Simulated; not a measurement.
Reactions of CH$_{3}$Cl$_{2}$FOSi (`CO[Si](F)(Cl)Cl`).

Computed with an electronic-structure code on PBE0-D4/def2-TZVP structures; ΔE is electronic, products minus reactants. CCSD(T)/CBS adds triple-zeta CCSD(T) − MP2 to the extrapolated MP2 energy (def2 sets, frozen cores). This one scheme is used for every species. Functionals use def2-TZVPP. For Ga, Ge outer-core shells are correlated without core-valence functions, which leaves a few kJ/mol of doubt a bond. Scalar relativity is left out up to krypton. One conformer a species, not always the lowest.

```tsv
reaction	ωB97M-V (eV)	HF/CBS(def2) (eV)	B2PLYP (eV)	MP2/CBS(def2) (eV)	CCSD(T)/CBS(def2) (eV)
`CO[Si](F)(Cl)Cl` + NH₃ → `N[Si](F)(Cl)Cl` + CH₃OH	0.44	0.47	0.46	0.46	0.46
`CO[Si](F)(Cl)Cl` + `S=CS` → `CSC=S` + `O[Si](F)(Cl)Cl`	-0.49	-0.37	-0.49	-0.60	-0.52
`CO[Si](F)(Cl)Cl` + H₂O → `O[Si](F)(Cl)Cl` + CH₃OH	0.04	0.01	0.03	0.09	0.08
`CO[Si](F)(Cl)Cl` + H₂S → `CO[Si](S)(Cl)Cl` + H–F	0.93	1.24	0.99	0.79	0.88
`CO[Si](F)(Cl)Cl` + `CB(O)F` → `COB(C)F` + `O[Si](F)(Cl)Cl`	0.09	0.11	0.09	0.09	0.08
`CO[Si](F)(Cl)Cl` + CH₃SH → `CS[Si](F)(Cl)Cl` + CH₃OH	0.54	0.81	0.59	0.48	0.54
`CO[Si](F)(Cl)Cl` + `[GaH2][GeH3]` → `CO[SiH](Cl)Cl` + `[F][GeH2][GaH2]`	0.96	0.93	0.92	0.99	0.99
`CO[Si](F)(Cl)Cl` + acetic acid → `CC(=O)O[Si](F)(Cl)Cl` + CH₃OH	0.31	0.33	0.33	0.30	0.29
```

Largest T1 diagnostic: 0.018, for `S=CS`.

Wall times of runs on species here: PBE0-D4/def2-TZVP vibrational analysis (19 runs), 0.8 s to 2.9 min each. They ran on 2 to 4 threads of various AMD EPYC, Arm Neoverse and Intel Xeon processors (where recorded), plus one NVIDIA H100 GPU for one of the runs. Some shared hosts and GPUs; development build.
